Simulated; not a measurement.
`C[Si](F)(S)Cl` + `NB(N)Br` → `C[Si](N)(F)Cl` + `NB(S)Br`  (redistribution)

Calculated with an electronic-structure code (gas phase, PBE0-D4/def2-TZVP geometries, no zero-point term in ΔE). CCSD(T)/CBS is the MP2 limit (def2-TZVPP, def2-QZVPP) plus CCSD(T) − MP2 in def2-TZVPP, frozen cores. DFT in def2-TZVPP. B3LYP here is the variant with VWN-RPA as its local correlation; programs differ in this. For Br outer-core shells are correlated without core-valence functions, which leaves a few kJ/mol of doubt a bond. Scalar relativity is left out up to krypton. One conformer a species, not always the lowest.

| level | ΔE (kcal/mol) | difference from CCSD(T)/CBS |
| --- | --- | --- |
| PBE-D4 | 6.1 | 0.9 |
| r2SCAN-D4 | 5.6 | 0.4 |
| PBE0-D4 | 6.1 | 0.9 |
| B3LYP-D4 | 5.8 | 0.6 |
| ωB97X-V | 5.5 | 0.3 |
| ωB97M-V | 5.8 | 0.6 |
| B2PLYP | 5.4 | 0.2 |
| PBE | 6.2 | 1.0 |
| r2SCAN | 5.6 | 0.4 |
| PBE0 | 6.1 | 0.9 |
| B3LYP | 5.9 | 0.7 |
| HF/def2-TZVPP | 5.9 | 0.7 |
| MP2/def2-TZVPP | 4.7 | -0.5 |
| SCS-MP2/def2-TZVPP | 4.7 | -0.5 |
| CCSD/def2-TZVPP | 5.0 | -0.2 |
| CCSD(T)/def2-TZVPP | 4.8 | -0.4 |
| HF/def2-QZVPP | 5.9 | 0.7 |
| MP2/def2-QZVPP | 4.9 | -0.3 |
| SCS-MP2/def2-QZVPP | 4.9 | -0.3 |
| HF/CBS(def2) | 6.0 | 0.8 |
| MP2/CBS(def2) | 5.1 | -0.1 |
| CCSD/CBS(def2) | 5.3 | 0.1 |
| CCSD(T)/CBS | 5.2 | 0 |

Largest T1 diagnostic among the species: 0.011.

In def2-TZVPP, CCSD(T) changes the Hartree–Fock value by −1.1 kcal/mol (the triples alone add −0.2 kcal/mol) and MP2 changes it by −1.2 kcal/mol.

CCSD(T)/CBS has its own doubt, a few kJ/mol and more with outer-core shells, so smaller differences from it don't rank the levels.

Wall-clock times of runs on species here (7 to 10 atoms): PBE-D4/def2-TZVPP single point (4 runs), 2.5 to 4.3 s each on 2 to 4 threads; B97M-V/def2-TZVPP single point (3 runs), 7 to 13 s each on 2 to 4 threads; CCSD(T)/def2-QZVPP single point (2 runs), 22 to 29 s each on one NVIDIA H100 GPU, with 2 threads; PBE0-D4/def2-TZVP vibrational analysis (3 runs), 3.2 to 3.5 min each on 2 to 4 threads. The processor was AMD EPYC 7R13 (where recorded). Some hosts and some GPUs were shared, and the program was a development build.
